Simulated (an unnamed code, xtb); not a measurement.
Relative energy of two isomers of C5H6NPS

Structure I: `CSC1=NC=PC=C1`, a singlet. Structure II: `S=[PH2]c1ccccn1`, a singlet. Both are isolated molecules in the gas phase, relaxed with PBE-D3(BJ)/def2-SVP; the shapes shown needn't be the lowest conformers.

I (Å):

```xyz
14

C    -0.6251    2.4910   -1.2213
C     0.7396    0.1632   -0.6025
C     1.8711   -0.6489   -0.3230
C     1.7501   -2.0057   -0.0506
C    -0.8341   -1.5456   -0.3974
N    -0.5276   -0.2670   -0.6351
P     0.2282   -2.9004   -0.0106
S     1.0553    1.8744   -0.9301
H    -1.2558    2.3394   -0.3257
H    -0.5157    3.5704   -1.4381
H    -1.0872    1.9699   -2.0802
H     2.8669   -0.1741   -0.3260
H     2.6740   -2.5726    0.1574
H    -1.9171   -1.7766   -0.4530
```

II (Å):

```yaml
atoms:
  - { symbol: C, position_ang: [1.4311, -0.2074, -0.1454] }
  - { symbol: C, position_ang: [2.7192, -0.0278, 0.3779] }
  - { symbol: C, position_ang: [2.8279, 0.6055, 1.6256] }
  - { symbol: C, position_ang: [1.6560, 1.0203, 2.2749] }
  - { symbol: C, position_ang: [0.4167, 0.7862, 1.6520] }
  - { symbol: N, position_ang: [0.2993, 0.1817, 0.4594] }
  - { symbol: P, position_ang: [1.1949, -1.0348, -1.7879] }
  - { symbol: S, position_ang: [2.8057, -1.6239, -2.7223] }
  - { symbol: H, position_ang: [0.2024, -2.0199, -1.4436] }
  - { symbol: H, position_ang: [0.3338, -0.0816, -2.4388] }
  - { symbol: H, position_ang: [3.5903, -0.3828, -0.1956] }
  - { symbol: H, position_ang: [3.8143, 0.7728, 2.0846] }
  - { symbol: H, position_ang: [1.6955, 1.5206, 3.2540] }
  - { symbol: H, position_ang: [-0.5228, 1.1015, 2.1391] }
```

**Question.** Estimate E(II) − E(I) at the level CCSD(T)/def2-SVP + ΔMP2/def2-TZVPP.

**Answer.** Calculated at CCSD(T)/def2-SVP + ΔMP2/def2-TZVPP: E(II) − E(I) = −14.1 kcal/mol, so structure II lies lower.

The same difference at several levels:

| level | geometry | E(II) − E(I) (kcal/mol) | departure from the last row (kcal/mol) | job, with rough time for the two |
| --- | --- | --- | --- | --- |
| GFN2-xTB | GFN2-xTB | −25.1 | −11.1 | optimisation |
| HF/STO-3G | GFN2-xTB | +49.7 | +63.8 | single point, 0.5 s |
| r2SCAN-D4/def2-SVP | GFN2-xTB | −11.0 | +3.0 | single point, 4.6 s |
| PBE-D3(BJ)/def2-SVP | PBE-D3(BJ)/def2-SVP | −8.8 | +5.2 | optimisation, 23 s |
| HF/def2-SVP | PBE-D3(BJ)/def2-SVP | −20.6 | −6.6 | part of the CCSD(T) run |
| MP2/def2-SVP | PBE-D3(BJ)/def2-SVP | −9.9 | +4.1 | part of the CCSD(T) run |
| CCSD(T)/def2-SVP | PBE-D3(BJ)/def2-SVP | −8.1 | +5.9 | single point |
| CCSD(T)/def2-SVP + ΔMP2/def2-TZVPP | PBE-D3(BJ)/def2-SVP | −14.1 |  | single point, 1.7 min |

As drawn, II has 1 P=S, 4 C∷C, 2 C∷N, 2 P–H in place of 2 C–S, 1 C=C, 1 C–C, 1 C=P, 1 C=N, 1 C–N, 2 C–H (∷ is an aromatic bond). Structure I has a 6-membered ring, II a 6-membered ring (with an aromatic ring).

HF/STO-3G puts the two in the other order. The largest departure from CCSD(T)/def2-SVP + ΔMP2/def2-TZVPP is that of HF/STO-3G, 63.8 kcal/mol. The last row adds to CCSD(T) the change of the MP2 difference between the two basis sets, here −5.9 kcal/mol, a large step that makes the value less sure.

With thermal terms from frequencies at re-optimised GFN2-xTB minima (ideal gas, soft modes damped towards free rotors, one conformer each, 298.15 K, 1 atm): on the last row, ΔE + ΔZPE = −15.3, ΔH = −15.7, ΔG = −14.9 kcal/mol.

The correlated steps freeze 16 core orbitals. Programs: unnamed code, xtb 6.7.1; the last row on 4 threads of Arm Neoverse V1 on a shared host.
